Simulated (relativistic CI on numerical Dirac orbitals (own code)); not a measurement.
# Energy levels of Hs

Calculated at this level of theory: Dirac-Coulomb-Breit CI, KLI orbitals optimised for each configuration, model QED, valence Slater integrals scaled by 0.85, P86 correlation energy added to each configuration (own radial code, finite nucleus).

Configuration list (outside the closed core [Rn] 5f14): 6d6.7s2, 6d7.7s, 6d8, 6d6.7s.7p, 6d5.7s2.7p, 6d6.7s.7d, 6d7.7p, 6d5.7s2.8s, 6d5.7s2.8p, 6d5.7s2.7d, 6d6.7s.8s, 6d5.7s2.9s, 6d5.7s2.6f, 6d5.7s2.9p, 6d5.7s2.8d, 6d7.7d, 6d5.7s2.10s, 6d5.7s2.7f, 6d5.7s2.10p, 6d5.7s2.5g, 6d5.7s2.9d, 6d5.7s2.10d, 6d6.7s.8p, 6d7.8s, 6d6.7s.6f. Double excitations out of closed p, d and f shells are left out; levels of such configurations are missing from the list, as are those of other unlisted configurations, and high levels can miss mixing partners.

The lowest level is 6d6.7s2 5D_4, with 62 % of that term; Hund's rules for 6d6.7s2 give 5D with J = 4, in agreement.

```
No.      Configuration  Term  J  E (cm⁻¹)   %  Lifetime (s)
  1            6d6.7s2    5D  4       0.0  62              
  2            6d6.7s2    3P  2    1879.8  44      1.38e+05
  3         6d5(6S).7p   7P°  2    6114.0  46              
  4            6d6.7s2    5D  3    7298.4  81      2.33e-02
  5            6d6.7s2    5D  0    7826.9  51      1.05e+02
  6            6d6.7s2    5D  1    8620.7  63      8.12e-03
  7         6d5(6S).7p   7P°  3    8747.9  28              
  8            6d6.7s2    5D  4   11753.7  25      4.10e-03
  9            6d6.7s2    3F  2   15043.9  40              
 10            6d6.7s2    3G  5   15318.9  52      2.67e-01
 11         6d5(6S).7p   7P°  2   15741.9  22              
 12            6d6.7s2    3H  6   16186.5  77              
 13            6d6.7s2    5D  2   16880.1  54              
 14            6d6.7s2    3F  3   17013.7  40              
 15         6d5(6S).7p   7P°  3   18381.5  19              
 16  6d6(5D).7s<6D>.7p   7P°  4   18519.6  25              
 17         6d7(4F).7s    5F  5   19795.9  76              
 18         6d5(4P).7p   5D°  1   20788.6  37              
 19         6d5(4D).7p   5F°  2   20967.9  20              
 20  6d6(5D).7s<6D>.7p   7D°  5   21844.0  24              
 21            6d6.7s2    3D  1   22152.9  46              
 22         6d5(4G).7p   5G°  3   22186.6  14              
 23         6d5(4G).7p   3F°  2   22290.6  15              
 24            6d6.7s2    3H  4   22344.2  44      1.40e-03
 25            6d6.7s2    3D  2   22623.8  55              
 26            6d6.7s2    3P  0   22716.1  42      2.77e-03
 27         6d5(4P).7p   5D°  0   22726.2  51              
 28         6d5(6S).7p   7P°  4   22869.0  21              
 29            6d6.7s2    3P  0   23696.3  49      3.12e-03
 30            6d6.7s2    3G  4   23779.3  38              
 31         6d5(6S).7p   7P°  4   24130.5  17              
 32            6d6.7s2    3D  3   24717.2  33              
 33  6d6(5D).7s<6D>.7p   7D°  3   24949.2  18              
 34  6d6(5D).7s<6D>.7p   7D°  3   25081.3  16              
 35         6d5(4P).7p   3P°  1   25565.2  22              
 36         6d7(4F).7s    5F  4   25699.6  75              
 37         6d5(4P).7p   3P°  2   25933.7  26      1.69e-07
 38            6d6.7s2    1F  3   25956.3  40              
 39         6d5(4G).7p   5G°  5   26185.8  25      6.79e-07
 40            6d6.7s2    3H  5   26205.2  46              
 41         6d5(4G).7p   3H°  6   26300.8  31              
 42         6d5(4G).7p   3F°  4   26932.3  16      8.27e-07
 43  6d6(5D).7s<6D>.7p   7F°  2   27028.2  23              
 44         6d5(6S).7p   5P°  3   27453.5  12      1.40e-07
 45            6d6.7s2    3F  2   27529.0  23
```

Energies count from the lowest computed level; ° marks odd parity; lifetimes are radiative, by E1, M1, E2 decay to levels of this space only; some are left blank where a channel outside the calculation adds to the decay or the decay crosses a small, uncertain gap. Percentages are summed over parent terms; the parents shown are those of the largest component, closed shells are left out there, and <> holds an intermediate term.

The mean weight of the leading LS term, summed over parents, in these 45 levels is 37 %, and that of the leading jj configuration (from the same eigenvectors) 55 %, so jj coupling describes them better and the LS labels are nominal.

For a near-neutral ion this model can misplace configurations by up to about 10,000 cm⁻¹ (more where the count of f electrons changes) and terms by 10 to 25 % of their spread. Rates follow the energies as ν³ (E1, M1) or ν⁵ (E2), so they and the lifetimes can be off by large factors. The fine structure of a lone outer electron comes out too small, for d and f at times inverted, and misplaced configurations move strength between like terms.

LS names give the leading component of a level, which can be under half, so a name can repeat, a term be missing and a line seem to break the LS rules.

Run time: the run behind this took 9.8 s of wall time on one thread of Arm Neoverse V1. The host was shared, so the time is rough.
